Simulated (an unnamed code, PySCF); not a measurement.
C3H7O, SMILES CC(C)=[OH+], charge +1. Atoms are numbered in the order given.

```xyz
11

C      1.2921    -0.5050     0.4316
C      0.0146     0.0527    -0.0343
C     -1.2865    -0.5409     0.3225
O      0.0932     1.0913    -0.7708
H      1.1965    -0.9244     1.4443
H      1.5288    -1.3580    -0.2379
H      2.1070     0.2271     0.3599
H     -2.1182    -0.1781    -0.2985
H     -1.4857    -0.2767     1.3806
H     -1.2278    -1.6407     0.2935
H     -0.7678     1.4264    -1.0973
```
Charge +1, spin multiplicity 1.

Geometry: B3LYP-D3(BJ)/def2-SVP. The isomer is the one that the SMILES or the coordinates give; other isomers of the formula were not compared.

Two levels are set side by side: PBE-D3(BJ)/def2-SVP (unnamed code) and B3LYP-D3(BJ)/def2-SVP (unnamed code). Each level has its own optimised geometry; the coordinates shown are those of the second. Frequencies come from the Hessian of PySCF at each geometry. Differences are taken from unrounded values.

```json
[
 {"quantity": "mean bond length (Å)", "B3LYP-D3(BJ)": "1.182"},
 {"quantity": "bond C1–C2 (Å)", "B3LYP-D3(BJ)": "1.470"},
 {"quantity": "bond C2–C3 (Å)", "B3LYP-D3(BJ)": "1.474"},
 {"quantity": "bond C2–O4 (Å)", "B3LYP-D3(BJ)": "1.276"},
 {"quantity": "bond C1–H5 (Å)", "B3LYP-D3(BJ)": "1.100"},
 {"quantity": "bond C1–H6 (Å)", "B3LYP-D3(BJ)": "1.110"},
 {"quantity": "bond C1–H7 (Å)", "B3LYP-D3(BJ)": "1.098"},
 {"quantity": "bond C3–H8 (Å)", "B3LYP-D3(BJ)": "1.100"},
 {"quantity": "bond C3–H9 (Å)", "B3LYP-D3(BJ)": "1.109"},
 {"quantity": "bond C3–H10 (Å)", "B3LYP-D3(BJ)": "1.102"},
 {"quantity": "bond O4–H11 (Å)", "B3LYP-D3(BJ)": "0.980"},
 {"quantity": "highest harmonic wavenumber (cm⁻¹)", "B3LYP-D3(BJ)": "3655"},
 {"quantity": "mean harmonic wavenumber (cm⁻¹)", "B3LYP-D3(BJ)": "1556"},
 {"quantity": "zero-point energy (kcal/mol)", "B3LYP-D3(BJ)": "60.07"}
]
```

Problem. What does PBE-D3(BJ) give, and how far is it from B3LYP-D3(BJ)? (An estimate is asked for; the answer gives what the named calculation found.)

Solution. 
```csv
quantity,PBE-D3(BJ),PBE-D3(BJ) minus B3LYP-D3(BJ)
mean bond length (Å),1.188,0.007
bond C1–C2 (Å),1.469,-0.001
bond C2–C3 (Å),1.474,0.000
bond C2–O4 (Å),1.287,0.011
bond C1–H5 (Å),1.108,0.008
bond C1–H6 (Å),1.118,0.008
bond C1–H7 (Å),1.105,0.008
bond C3–H8 (Å),1.107,0.008
bond C3–H9 (Å),1.117,0.008
bond C3–H10 (Å),1.110,0.008
bond O4–H11 (Å),0.989,0.009
highest harmonic wavenumber (cm⁻¹),3542,-112
mean harmonic wavenumber (cm⁻¹),1515,-42
zero-point energy (kcal/mol),58.47,-1.60
```

Exact exchange shortens and stiffens bonds; PBE has none. Differences between two approximate levels are no errors against the true value.
